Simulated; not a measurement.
The numbers below are computed, except where a source is named.
Og, configuration [Rn] 5f14 6d9 7s2 7p6 6f1 (a chosen configuration; the ground configuration is not known). Code: a radial shooting solver on a logarithmic mesh with Libxc functionals. Model: Dirac Kohn-Sham, PBEsol, spin-unpolarised, spherical densities, finite nucleus; open shells fill j = l - 1/2 first; Fermi nuclear charge, rms radius 6.14 fm (estimated from 0.836 A^(1/3) + 0.57 fm).

Normalised radial functions P(r) = r R(r) (large component), r in bohr:

```
   r/bohr * 6p3/2, o 7p1/2, + 7p3/2 (the largest magnitude, 1.17, reaches the edge; | marks zero, & curves that meet)
 0.001888                             &o
 0.002269                             &o
  0.00275                             +&
 0.003305                             +&
 0.003973                             +*o
 0.004776                             +*o
 0.005787                             |+&
 0.006956                             |+&
 0.008361                             |+ &
  0.01005                             |+ o*
  0.01218                             | +o*
  0.01464                             | +o *
  0.01759                             | +o  *
  0.02115                             | &   *
  0.02562                             |o+   *
   0.0308                             o +  *
  0.03702                            o|+ *
   0.0445                          o  &
  0.05392                         o* +|
  0.06481                       * o + |
  0.07791                     *    &  |
  0.09365                      *   + o|
   0.1135                          * +| o
   0.1364                             |+ * o
   0.1639                             |  + o   *
   0.1971                             |  o+      *
   0.2388                           o | +    *
    0.287                       o   *+|
    0.345                 *    o  +   |
   0.4147             *          +o   |
   0.5025                   *      +  |  o
    0.604                             | +*     o
    0.726                             |      +  o      *
   0.8727                             |     o +                 *
    1.057                          o  |    +                     *
    1.271                 o          +|                     *
    1.528           o         +       |             *
    1.836          o    +             |      *
    2.225            o+               |  *
    2.675             +   o           |*
    3.215                +     o      *
    3.864                    +    o   *
    4.682                        +  o *
    5.628                           +o*
    6.765                            +&
    8.132                             &
    9.853                             &
    11.84                             &
    14.24                             &
    17.11                             &
    20.73                             &
    24.92                             &
    29.96                             &
    36.01                             &
    43.63                             &
    52.45                             &
```

6p3/2: eigenvalue -107.54 eV, 4 radial nodes at r = 0.0454, 0.126, 0.277, 0.584 bohr, <r> = 1.05 bohr, 90 % of the charge inside 1.48 bohr. 7p1/2: eigenvalue -22.747 eV, 5 radial nodes at r = 0.0312, 0.0977, 0.223, 0.462, 0.991 bohr, <r> = 2.00 bohr, 90 % of the charge inside 2.88 bohr. 7p3/2: eigenvalue -11.929 eV, 5 radial nodes at r = 0.0453, 0.125, 0.275, 0.566, 1.24 bohr, <r> = 2.67 bohr, 90 % of the charge inside 3.87 bohr.

Time and hardware: the calculation behind this needed 0.29 s of wall time on one thread (processor not recorded).
